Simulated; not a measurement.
Program: an electronic-structure code.

Input:

```yaml
crystal:
  lattice:
    - [7.67918, 0.0, 0.0]
    - [3.83959, 6.650365, 0.0]
    - [0.0, 0.0, 18.128765]
  atoms:
    - { symbol: H, position: [0.1666667, 0.1666667, 0.055161] }
    - { symbol: H, position: [0.6666667, 0.1666667, 0.055161] }
    - { symbol: H, position: [0.1666667, 0.6666667, 0.055161] }
    - { symbol: H, position: [0.6666667, 0.6666667, 0.055161] }
    - { symbol: Si, position: [0.1666667, 0.1666667, 0.1379024] }
    - { symbol: Si, position: [0.6666667, 0.1666667, 0.1379024] }
    - { symbol: Si, position: [0.1666667, 0.6666667, 0.1379024] }
    - { symbol: Si, position: [0.6666667, 0.6666667, 0.1379024] }
    - { symbol: Si, position: [-0.16664954, 0.33333998, 0.18023013] }
    - { symbol: Si, position: [0.33335797, 0.33329926, 0.18002006] }
    - { symbol: Si, position: [-0.16666143, 0.8332186, 0.18015465] }
    - { symbol: Si, position: [0.33344557, 0.83320822, 0.18011357] }
    - { symbol: Si, position: [-0.16460757, 0.32909817, 0.31059811] }
    - { symbol: Si, position: [0.33380127, 0.3324495, 0.31036001] }
    - { symbol: Si, position: [-0.16476067, 0.83333167, 0.31031634] }
    - { symbol: Si, position: [0.33089131, 0.83352035, 0.31025805] }
    - { symbol: Si, position: [0.00111457, -0.00281304, 0.35691334] }
    - { symbol: Si, position: [0.50074124, -0.00198822, 0.35144764] }
    - { symbol: Si, position: [-0.0002978, 0.49902985, 0.35180587] }
    - { symbol: Si, position: [0.50119584, 0.49918069, 0.35183397] }
    - { symbol: F, position: [0.49955475, -0.002132, 0.44159295] }
    - { symbol: F, position: [-0.00087538, 0.49930067, 0.44191771] }
    - { symbol: F, position: [0.50213847, 0.4989872, 0.44192193] }
    - { symbol: Ge, position: [0.01292313, 0.97462122, 0.48831917] }
    - { symbol: H, position: [0.12060137, 1.0793637, 0.52312092] }
    - { symbol: H, position: [-0.19680838, 1.05251645, 0.52341215] }
magnetization:
  spin_polarized: true
basis:
  ecutwfc: 420.0
kpoints:
  mp_grid: { grid: [2, 2, 1] }
hamiltonian:
  xc: pbe
  pseudopotentials: { kind: paw, paw: { folder: soft_1 } }
scf:
  occupations: { method: gaussian, width: 0.05 }
  lower_state_search: "off"
  max_iter: 58
neb:
  images: 3
  f_tol: 0.05
  max_iterations: 8
  order_check: false
  constraints: [{ sites: [0, 1, 2, 3, 4, 5, 6, 7] }]
  final_atoms:
    - { symbol: H, position: [0.16666666, 0.16666666, 0.05516096] }
    - { symbol: H, position: [0.66666664, 0.16666666, 0.05516096] }
    - { symbol: H, position: [0.16666666, 0.66666663, 0.05516096] }
    - { symbol: H, position: [0.66666664, 0.66666663, 0.05516096] }
    - { symbol: Si, position: [0.16666666, 0.16666666, 0.13790239] }
    - { symbol: Si, position: [0.66666664, 0.16666666, 0.13790239] }
    - { symbol: Si, position: [0.16666666, 0.66666663, 0.13790239] }
    - { symbol: Si, position: [0.66666664, 0.66666663, 0.13790239] }
    - { symbol: Si, position: [-0.1666466, 0.33350993, 0.17811986] }
    - { symbol: Si, position: [0.33337027, 0.33393035, 0.18005496] }
    - { symbol: Si, position: [-0.16766007, 0.83348944, 0.18246585] }
    - { symbol: Si, position: [0.33406045, 0.83280828, 0.17950934] }
    - { symbol: Si, position: [-0.16457389, 0.33716603, 0.30699343] }
    - { symbol: Si, position: [0.33391972, 0.33862007, 0.31050344] }
    - { symbol: Si, position: [-0.16570901, 0.83783367, 0.31554649] }
    - { symbol: Si, position: [0.33801211, 0.83403324, 0.30945014] }
    - { symbol: Si, position: [0.00578444, 0.00333564, 0.3508503] }
    - { symbol: Si, position: [0.49609069, 0.00671096, 0.35334854] }
    - { symbol: Si, position: [0.00150982, 0.5005967, 0.35289711] }
    - { symbol: Si, position: [0.50566281, 0.50051653, 0.35195539] }
    - { symbol: F, position: [0.46763533, 0.01281461, 0.4426169] }
    - { symbol: F, position: [-0.00183377, 0.47251058, 0.44255419] }
    - { symbol: F, position: [0.52693366, 0.48781308, 0.44156555] }
    - { symbol: Ge, position: [0.05284478, 0.81760695, 0.47972028] }
    - { symbol: H, position: [-0.0038273, 1.05903801, 0.43712507] }
```

Command:

```bash
$ dft run input.yaml --threads 4 --pin off --max-ram 10240MiB --backend cpu --events-out ev --progress --plain --runs-dir out
```

Task: What does the program answer?

Result: The program refused the input.

```
Error: invalid value for `neb.final_atoms`: lists 25 atoms but crystal.atoms has 26 — the final endpoint must contain the same atoms in the same order
```

The PBE path search behind this (26 atoms in its input) lasted 0.02 s of wall time on 4 threads of Arm Neoverse V2. The host was shared, so the time is rough. The program was a development build.
